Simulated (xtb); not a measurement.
C₃H₉O₂, charge +3, singlet, geometry from GFN2-xTB of the parent state (a state made from the parent by changing its charge); xtb with GFN2-xTB.

Here is a job for xtb.
```
$ xtb mol.xyz --gfn 2 --chrg 3 --uhf 0 --json

# file mol.xyz
14

C      1.90256653     0.13273951     0.22931323
C      0.49582885     0.33006446    -0.30342228
O     -0.31372959     1.12733899     0.57664253
C     -0.28997026    -0.99773531    -0.37170092
O     -1.68739764    -0.60981735    -0.24032343
H      2.44780409     1.07243547     0.22405553
H      1.87290621    -0.24272709     1.24880984
H      2.43889837    -0.57506465    -0.39490858
H      0.52050449     0.79741032    -1.29492390
H     -0.08468147     2.06137258     0.51216333
H     -0.15407281    -1.50754515    -1.32500202
H      0.00636017    -1.65370747     0.44833871
H     -1.50165895     0.33613819     0.23410841
H     -2.18759284    -1.21889740     0.33166565
```

**Question.** Write the output that xtb gives for this input, abridged.

**Answer.** 
```
   ID    Z sym.   atoms
    1    6 C      1, 2, 4
    2    8 O      3, 5
    3    1 H      6-14

           -------------------------------------------------
          |                Calculation Setup                |
           -------------------------------------------------

           -------------------------------------------------
          |                 G F N 2 - x T B                 |
           -------------------------------------------------

          ...................................................
          :                      SETUP                      :
          :.................................................:
          :  # basis functions                  29          :
          :  # atomic orbitals                  29          :
          :  # shells                           19          :
          :  # electrons                        30          :
          :  max. iterations                   250          :
          :  Hamiltonian                  GFN2-xTB          :
          :  restarted?                      false          :
          :  GBSA solvation                  false          :
          :  PC potential                    false          :
          :  electronic temp.          300.0000000     K    :
          :  accuracy                    1.0000000          :
          :  -> integral cutoff          0.2500000E+02      :
          :  -> integral neglect         0.1000000E-07      :
          :  -> SCF convergence          0.1000000E-05 Eh   :
          :  -> wf. convergence          0.1000000E-03 e    :
          :  Broyden damping             0.4000000          :
          :  net charge                          3          :
          :  unpaired electrons                  0          :
          ...................................................

 iter      E             dE          RMSdq      gap      omega  full diag
   1    -17.0523613 -0.170524E+02  0.364E+00    0.36       0.0  T
   2    -16.8194765  0.232885E+00  0.566E+00    0.18       1.0  T
   3    -17.0646991 -0.245223E+00  0.280E+00    0.19       1.0  T
   4    -17.0520065  0.126927E-01  0.350E+00    0.19       1.0  T
   5    -17.1152834 -0.632769E-01  0.251E+00    0.23       1.0  T
   6    -17.0658210  0.494624E-01  0.297E+00    0.14       1.0  T
   7    -17.1283791 -0.625581E-01  0.190E+00    0.20       1.0  T
   8    -17.1342563 -0.587719E-02  0.153E+00    0.15       1.0  T
   9    -17.1573078 -0.230515E-01  0.855E-01    0.14       1.0  T
[...]
         :: total energy             -16.991019809687 Eh    ::
[...]
    14   1 H        0.804     0.480     0.362     0.945

 Mol. C6AA /au·bohr⁶  :        813.579136
 Mol. C8AA /au·bohr⁸  :      17855.403964
 Mol. α(0) /au        :         41.107785

Wiberg/Mayer (AO) data.
largest (>0.10) Wiberg bond orders for each atom

 ---------------------------------------------------------------------------
     #   Z sym  total        # sym  WBO       # sym  WBO       # sym  WBO
 ---------------------------------------------------------------------------
     1   6 C    3.637 --     2 C    1.076     8 H    0.867     6 H    0.725
                             7 H    0.662     3 O    0.110
     2   6 C    3.876 --     3 O    1.086     1 C    1.076     4 C    1.009
                             9 H    0.591
     3   8 O    2.378 --     2 C    1.086    10 H    0.768    13 H    0.147
                             1 C    0.110
     4   6 C    3.766 --     2 C    1.009     5 O    1.005    11 H    0.798
                            12 H    0.755
     5   8 O    2.508 --     4 C    1.005    14 H    0.746    13 H    0.615
     6   1 H    0.815 --     1 C    0.725
     7   1 H    0.825 --     1 C    0.662
     8   1 H    0.889 --     1 C    0.867
     9   1 H    0.769 --     2 C    0.591
    10   1 H    0.792 --     3 O    0.768
    11   1 H    0.861 --     4 C    0.798
    12   1 H    0.858 --     4 C    0.755
    13   1 H    0.772 --     5 O    0.615     3 O    0.147
    14   1 H    0.767 --     5 O    0.746
 ---------------------------------------------------------------------------

Topologies differ in total number of bonds
Writing topology from bond orders to xtbtopo.mol

molecular dipole:
                 x           y           z       tot (Debye)
 q only:        1.243      -0.334      -0.040
   full:        1.202      -0.103       0.005       3.067
molecular quadrupole (traceless):
                xx          xy          yy          xz          yz          zz
 q only:       14.454       7.596      -0.096      -0.402       0.769     -14.359
  q+dip:       11.463       8.953       1.753      -0.868      -0.867     -13.217
   full:       12.194       8.674       1.549      -1.029      -0.707     -13.743

           -------------------------------------------------
          | TOTAL ENERGY              -16.991019809687 Eh   |
          | GRADIENT NORM               0.170648470221 Eh/α |
          | HOMO-LUMO GAP               0.096940946732 eV   |
           -------------------------------------------------

normal termination of xtb
```
